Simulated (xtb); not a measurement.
xtb input (GFN2-xTB):

```bash
xtb mol.xyz --gfn 2 --ohess tight --chrg 0 --uhf 1
```
mol.xyz:
```
17

C      2.64717298     0.21953837     0.61817674
C      1.35576771     0.63267389    -0.08671022
C      0.42901309    -0.60561709    -0.35975795
C     -0.77230547    -0.18160987    -1.06972933
C     -2.07737684    -0.08584256    -0.65205077
C     -2.50211966    -0.40528261     0.77548302
H      3.27503320     1.12720783     0.84036531
H      2.41023423    -0.21529381     1.65180653
H      3.20548723    -0.48249290     0.08382044
H      0.81163741     1.36444618     0.43592095
H      1.63617525     1.05287271    -1.10020949
H      0.97167443    -1.35338659    -0.91267054
H     -0.62979461     0.08490967    -2.18650732
H     -2.78082186     0.16584574    -1.38596693
H     -1.72388320    -0.58075159     1.42311715
H     -3.10530955     0.49792726     1.06461678
H     -3.20793127    -1.26864751     0.76346533
```

Output:

```
           -------------------------------------------------
          |                Calculation Setup                |
           -------------------------------------------------

           -------------------------------------------------
          |                 G F N 2 - x T B                 |
           -------------------------------------------------

        Reference                      10.1021/acs.jctc.8b01176
      * Hamiltonian:
        H0-scaling (s, p, d)           1.850000    2.230000    2.230000
        zeta-weighting                 0.500000
      * Dispersion:
        s8                             2.700000
        a1                             0.520000
        a2                             5.000000
        s9                             5.000000
      * Repulsion:
        kExp                           1.500000    1.000000
        rExp                           1.000000
      * Coulomb:
        alpha                          2.000000
        third order                    shell-resolved
        anisotropic                    true
        a3                             3.000000
        a5                             4.000000
        cn-shift                       1.200000
        cn-exp                         4.000000
        max-rad                        5.000000

          ...................................................
          :                      SETUP                      :
          :.................................................:
          :  # basis functions                  35          :
          :  # atomic orbitals                  35          :
          :  # shells                           23          :
          :  # electrons                        35          :
          :  max. iterations                   250          :
          :  Hamiltonian                  GFN2-xTB          :
          :  restarted?                      false          :
          :  GBSA solvation                  false          :
          :  PC potential                    false          :
          :  electronic temp.          300.0000000     K    :
          :  accuracy                    1.0000000          :
          :  -> integral cutoff          0.2500000E+02      :
          :  -> integral neglect         0.1000000E-07      :
          :  -> SCF convergence          0.1000000E-05 Eh   :
          :  -> wf. convergence          0.1000000E-03 e    :
          :  Broyden damping             0.4000000          :
          :  net charge                          0          :
          :  unpaired electrons                  1          :
          ...................................................

 iter      E             dE          RMSdq      gap      omega  full diag
   1    -18.5699649 -0.185700E+02  0.342E+00    3.28       0.0  T
   2    -18.6015111 -0.315462E-01  0.191E+00    3.05       1.0  T
   3    -18.6018529 -0.341869E-03  0.708E-01    3.06       1.0  T
   4    -18.6008145  0.103842E-02  0.369E-01    2.96       1.0  T
   5    -18.6026409 -0.182640E-02  0.922E-02    3.04       1.0  T
   6    -18.6026987 -0.577760E-04  0.403E-02    3.04       1.0  T
[...]
           -------------------------------------------------
          |               Frequency Printout                |
           -------------------------------------------------
 projected vibrational frequencies (cm⁻¹)
Molecule has no symmetry elements
It seems to be the C1 point group
eigval :       -0.00    -0.00    -0.00     0.00     0.00     0.00
eigval :       72.13    89.18   167.42   198.99   264.59   302.76
eigval :      347.02   455.55   620.15   686.68   733.11   829.03
eigval :      889.47   918.52   963.08  1002.86  1042.26  1059.74
eigval :     1080.76  1117.50  1227.80  1237.49  1297.17  1305.84
eigval :     1373.42  1396.08  1402.45  1465.14  1470.45  1485.72
eigval :     1493.56  1497.29  1505.18  1508.90  2941.73  2943.60
eigval :     3015.27  3019.12  3023.77  3025.79  3028.40  3033.24
eigval :     3039.02  3059.54  3072.83
 reduced masses (amu)
   1:  9.87   2:  9.16   3: 10.12   4: 10.47   5:  9.20   6: 10.36   7:  8.50   8:  7.32
   9:  2.70  10:  1.59  11:  7.78  12:  8.31  13:  8.22  14:  8.34  15:  2.99  16:  8.39
  17:  4.29  18:  3.62  19:  7.23  20:  3.32  21:  7.01  22:  4.06  23:  6.84  24:  6.78
  25:  6.14  26:  5.61  27:  4.50  28:  3.06  29:  3.49  30:  2.46  31:  3.81  32:  3.44
  33:  2.95  34:  5.82  35:  3.60  36:  4.61  37:  8.71  38:  1.56  39:  1.84  40:  2.28
  41:  1.77  42:  1.75  43:  1.73  44:  1.76  45:  1.74  46:  1.69  47:  1.80  48:  1.66
  49:  1.55  50:  1.82  51:  1.84
 IR intensities (km·mol⁻¹)
   1:  0.06   2:  0.13   3:  0.05   4:  0.00   5:  0.06   6:  0.01   7:  0.05   8:  0.01
   9:  0.25  10:  0.02  11:  0.11  12:  0.72  13:  1.68  14:  1.19  15: 23.51  16:  0.75
  17:  0.78  18: 10.55  19:  4.95  20:  0.59  21: 10.01  22:  3.85  23:  1.00  24:  4.00
  25:  4.67  26:  0.78  27:  2.86  28:  0.36  29:  0.37  30:  0.02  31: 15.97  32:  4.31
  33:  0.39  34:  9.95  35:  5.69  36:  9.39  37:  0.90  38:  2.35  39:  3.06  40:  1.39
  41: 30.62  42: 37.03  43: 12.62  44: 36.68  45: 10.08  46: 42.38  47: 45.28  48: 13.18
  49: 29.92  50: 63.67  51: 62.86
 Raman intensities (Ä⁴*amu⁻¹)
   1:  0.00   2:  0.00   3:  0.00   4:  0.00   5:  0.00   6:  0.00   7:  0.00   8:  0.00
   9:  0.00  10:  0.00  11:  0.00  12:  0.00  13:  0.00  14:  0.00  15:  0.00  16:  0.00
  17:  0.00  18:  0.00  19:  0.00  20:  0.00  21:  0.00  22:  0.00  23:  0.00  24:  0.00
  25:  0.00  26:  0.00  27:  0.00  28:  0.00  29:  0.00  30:  0.00  31:  0.00  32:  0.00
  33:  0.00  34:  0.00  35:  0.00  36:  0.00  37:  0.00  38:  0.00  39:  0.00  40:  0.00
  41:  0.00  42:  0.00  43:  0.00  44:  0.00  45:  0.00  46:  0.00  47:  0.00  48:  0.00
  49:  0.00  50:  0.00  51:  0.00
 output can be read by thermo (or use thermo option).
 writing <g98.out> molden fake output.
 recommended (thermochemical) frequency scaling factor: 1.0
           -------------------------------------------------
          |             Thermodynamic Functions             |
           -------------------------------------------------

c1  symmetry found (for desy threshold:  0.10E+00) used in thermo

          ...................................................
          :                      SETUP                      :
          :.................................................:
          :  # frequencies                          45      :
          :  # imaginary freq.                       0      :
          :  linear?                             false      :
          :  only rotor calc.                    false      :
          :  symmetry                               c1      :
          :  rotational number                       1      :
          :  scaling factor                  1.0000000      :
          :  rotor cutoff                   50.0000000 cm⁻¹ :
          :  imag. cutoff                  -20.0000000 cm⁻¹ :
          :.................................................:

    mode    ω/cm⁻¹     T·S(HO)/kcal·mol⁻¹    T·S(FR)/kcal·mol⁻¹   T·S(vib)
   ------------------------------------------------------------------------
       1     72.13    -1.22070 ( 81.25%)    -0.94762 ( 18.75%)    -1.16948
       2     89.18    -1.09660 ( 91.01%)    -0.88485 (  8.99%)    -1.07755
       3    167.42    -0.73473 ( 99.21%)    -0.69840 (  0.79%)    -0.73444
       4    198.99    -0.63875 ( 99.60%)    -0.64724 (  0.40%)    -0.63878
       5    264.59    -0.48636 ( 99.87%)    -0.56286 (  0.13%)    -0.48646
Note: The following floating-point exceptions are signalling: IEEE_UNDERFLOW_FLAG IEEE_DENORMAL
normal termination of xtb
   ------------------------------------------------------------------------

   temp. (K)  partition function   enthalpy   heat capacity  entropy
                                   cal/mol     cal/K/mol   cal/K/mol   J/K/mol
 298.15  VIB   88.6                 3183.048     21.453     19.352
         ROT  0.182E+06              888.752      2.981     27.045
         INT  0.161E+08             4071.800     24.434     46.397
         TR   0.734E+27             1481.254      4.968     39.150
         TOT                        5553.0538    29.4017    85.5468   357.9278

       T/K    H(0)-H(T)+PV         H(T)/Eh          T*S/Eh         G(T)/Eh
   ------------------------------------------------------------------------
    298.15    0.884935E-02    0.158547E+00    0.406460E-01    0.117901E+00
   ------------------------------------------------------------------------

         :::::::::::::::::::::::::::::::::::::::::::::::::::::
         ::                  THERMODYNAMIC                  ::
         :::::::::::::::::::::::::::::::::::::::::::::::::::::
         :: total free energy         -18.252940660536 Eh   ::
         ::.................................................::
         :: total energy              -18.370841511273 Eh   ::
         :: zero point energy           0.149697537696 Eh   ::
         :: G(RRHO) w/o ZPVE           -0.031796686959 Eh   ::
         :: G(RRHO) contrib.            0.117900850737 Eh   ::
         :::::::::::::::::::::::::::::::::::::::::::::::::::::

optimized geometry written to: xtbopt.xyz

           -------------------------------------------------
          | TOTAL ENERGY              -18.370841511273 Eh   |
          | TOTAL ENTHALPY            -18.212294619056 Eh   |
          | TOTAL FREE ENERGY         -18.252940660536 Eh   |
          | GRADIENT NORM               0.000254635745 Eh/α |
          | HOMO-LUMO GAP               4.013476806749 eV   |
           -------------------------------------------------

------------------------------------------------------------------------
------------------------------------------------------------------------
 total:
 SCF:
 ANC optimizer:
 analytical hessian:
```
